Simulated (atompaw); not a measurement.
## Building the PAW (atompaw) potential for Si (PBE, scalar-relativistic).

The input file (atompaw 4.2.0.5):

```
Si 14
GGA-PBE scalarrelativistic loggrid 1500 logderivrange -4 5 226
3 3 0 0 0 0
3 1 0
0 0 0
c
c
v
c
v
2
1.90 1.90 1.65 1.60
y
0.3
n
y
-1.1
n
y
0.3
y
2.75
n
custom polynom2 7 10 vanderbiltortho besselshape
3 0 troulliermartins
1.90
1.90
1.90
1.90
1.55
1.90
PWSCFOUT
UPFDX 0.0125d0 UPFXMIN -7.d0 UPFZMESH 14.d0
END
```

Command:

```bash
atompaw < Si.input > Si.log
```

The program printed (summary file):

```
[... start of the log left out ...]
   Valence                  :      -44.62186902470150

 PAW parameters:
       lmax =            2
         rc =    1.9101163967929535
        irc =         1028
   rc_shape =    1.9101163967929535
    rc_vloc =    1.6564863621033166
    rc_core =    1.6048636657411239
   Vloc: Norm-conserving Troullier-Martins with l= 3;e=   0.0000E+00
   Projector type: improved polynomial pseudization + Vanderbilt ortho.
   Bessel compensation charge shape zeroed at rc

 Number of basis functions     6
 No.   n  nodes  l      Energy         Cp coeff         Occ
  1    3    2    0   -0.2097372E+01  0.1268760E+03  0.2000000E+01
  2  999    3    0    0.3000000E+00  0.1730704E+01  0.0000000E+00
  3    3    1    1   -0.1507026E+01  0.5779594E+04  0.0000000E+00
  4  999    2    1   -0.1100000E+01  0.2156136E+04  0.0000000E+00
  5  999    0    2    0.3000000E+00 -0.3708522E+02  0.0000000E+00
  6  999    1    2    0.2750000E+01 -0.4698594E+00  0.0000000E+00

 Eigenvalues of overlap operator (in the basis of projectors):
    1       -2.50807162E-02
    2        1.11434309E-01
    3        1.03340143E+00
    4        4.23007966E+02
    5        1.72390346E+04
    6        2.16707573E+05

The overlap operator has at least one negative eigenvalue!
It might be not positive definite...
Program is stopping.
This probably means that your projectors are too similar
or that your PAW basis is incomplete.
Advice: try to change your input parameters (f.i. : reference energies).
```

The run stopped because the overlap operator built from these waves and projectors is not positive definite.

The run took about 0.75 s on one core of a shared server CPU.
